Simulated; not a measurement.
Consider the ligand exchange at the Si–C bond: `[SiH3]C[SiH2]Br` + `[OH][AlH2]` → `[AlH2][O][SiH2]Br` + `C[SiH3]`.

Isolated molecules relaxed with PBE0-D4/def2-TZVP; ΔE leaves out vibrations. CCSD(T)/CBS adds triple-zeta CCSD(T) − MP2 to the extrapolated MP2 energy (def2 sets, frozen cores). This one scheme is used for every species. Functionals use def2-TZVPP. For Br outer-core shells are correlated without core-valence functions, which leaves a few kJ/mol of doubt a bond. Scalar relativity is left out up to krypton. Each species was taken in one conformer, which may not be the lowest.

```tsv
level	ΔE (eV)
r2SCAN	-1.18
SCS-MP2/def2-TZVPP	-1.23
CCSD/def2-TZVPP	-1.22
HF/CBS(def2)	-1.48
```

Question: What does CCSD(T)/CBS give? (Estimate.)

Answer: The calculation gave: -1.17 eV. The listed levels differ from it by -0.01, -0.06, -0.05, -0.31 eV.

Largest T1 diagnostic among the species: 0.012.

The D4 term adds +0.04 eV with B3LYP and +0.02 eV with PBE0; it sums over pairs of atoms, weighted by their polarisabilities, and B3LYP, whose exchange is more repulsive, gets the larger term. From PBE to PBE0 (25 % exact exchange), in def2-TZVPP and without D4, ΔE moves by −0.06 eV.

B3LYP here is the variant with VWN-RPA as its local correlation; programs differ in this.

CCSD(T)/CBS has its own doubt, a few kJ/mol and more with outer-core shells, so smaller differences from it don't rank the levels.

Wall-clock times of runs on species here (5 to 11 atoms): PBE0-D4/def2-TZVPP single point (4 runs), 0.7 to 4 s each; PBE0-D4/def2-TZVP vibrational analysis (2 runs), 18 to 22 s each. They ran on 2 to 4 threads of various Arm Neoverse and Intel Xeon processors (where recorded). Some hosts were shared, so the times are rough. The program was a development build.
